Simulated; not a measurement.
Exchange energies: the exact (Fock) value of the Kohn-Sham orbitals and density-functional approximations, in hartree. Species: Ag43+ [He] 2s2; S6+ [Ne]; Tb53+ [Ne] 3s2; H 1s1; Cd2+ [Kr] 4d10. Calculated with a radial shooting solver on a logarithmic mesh with Libxc functionals: non-relativistic Kohn-Sham, exchange-only PBE, spin-polarised, spherical densities, point nucleus. Every spin shell is full or empty, so the densities are truly spherical. Functionals are evaluated on that one density, not self-consistently.

| functional | Ag43+ | S6+ | Tb53+ | H | Cd2+ |
|---|---|---|---|---|---|
| exact | -37.9004 | -22.6828 | -114.735 | -0.305509 | -148.430 |
| LDA | -33.209 | -20.755 | -106.04 | -0.26281 | -141.09 |
| PBE | -37.565 | -22.503 | -114.06 | -0.30082 | -147.78 |
| RPBE | -38.116 | -22.652 | -114.66 | -0.30607 | -148.08 |
| PW86 | -38.190 | -22.744 | -115.09 | -0.30635 | -148.16 |
| WC | -36.813 | -22.259 | -112.97 | -0.29460 | -147.11 |
| AM05 | -34.186 | -21.026 | -107.12 | -0.27268 | -141.61 |
| SOGGA | -35.920 | -21.808 | -110.83 | -0.28680 | -144.98 |
| EV93 | -39.541 | -22.965 | -115.83 | -0.31911 | -148.04 |
| SCAN | -37.723 | -22.750 | -114.90 | -0.30638 | -148.69 |
| r2SCAN | -37.684 | -22.696 | -114.52 | -0.30638 | -148.29 |
| TASK | -36.572 | -22.136 | -111.11 | -0.30638 | -145.09 |

Time and hardware: 5 timed runs behind this took 0.1 to 0.29 s of wall time each (median 0.15 s), on one thread (processor not recorded).
